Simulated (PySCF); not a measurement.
C₂H₈AlO (SMILES [CH3][Al+]([CH3])<-[OH2]), charge +1, singlet, at a GFN2-xTB geometry (such geometries of metal compounds can be far from the true shape). Base run: HF/STO-3G (PySCF).

The PySCF input:
```python
from pyscf import gto, scf

mol = gto.M(
    atom='''
Al    0.21641865   -0.18066494    0.17099896
C     1.81494572    0.04273391   -0.95502778
H     2.67333236   -0.49931717   -0.54443806
H     2.11614400    1.09517569   -1.04160101
H     1.65906473   -0.33509978   -1.97423916
C    -0.93205662   -0.77976423    1.65262531
H    -1.78967520   -1.36770981    1.29955395
H    -1.33259592    0.06256565    2.23219209
H    -0.38141664   -1.41395978    2.35535038
O    -1.03159712    0.86117084   -0.81509626
H    -0.84262559    1.33721661   -1.63776425
H    -1.96022781    1.00258793   -0.57685548
''',
    basis='sto-3g',
    charge=1,
    verbose=4,
)

mf = scf.RHF(mol)
mf.kernel()
mo_i, mo_e, stable_i, stable_e = mf.stability(internal=True, external=True, return_status=True, nroots=6, tol=1e-6)
print('internally stable:', stable_i, ' externally stable:', stable_e)
if not stable_e:
    umf = mf.to_uhf() if not hasattr(mf, 'xc') else mf.to_uks()
    umf.scf_summary = {}
    umf.kernel(umf.make_rdm1(mo_e, umf.mo_occ))
```

The bond that is stretched is that between atoms 9 and 6. A test that says stable can miss a lower solution.

Each row names what was changed in the base input (with any setting that the change needs).

```tsv
change	ΔE vs base (eV)	<S^2>	E after following the instability (Eh)	<S^2> there	HOMO-LUMO gap (eV)	stability test says
base	0.00	0.000	-	-	17.49	stable
bond × 1.25	1.25	0.000	-	-	17.35	stable
bond × 1.5	3.45	0.000	-392.13951	0.23	16.61	external instability
bond × 1.8	6.11	0.000	-392.09553	0.77	13.56	external instability
bond × 2.2	8.93	0.000	-392.08051	0.96	9.38	external instability
bond × 3.0	11.91	0.000	-392.07667	1.01	5.24	external instability
```

Where a bond breaks into two radicals, a solution with restricted orbitals usually stops being the lowest and lies too high; an unrestricted one lies lower at the price of spin contamination, which <S^2> shows.
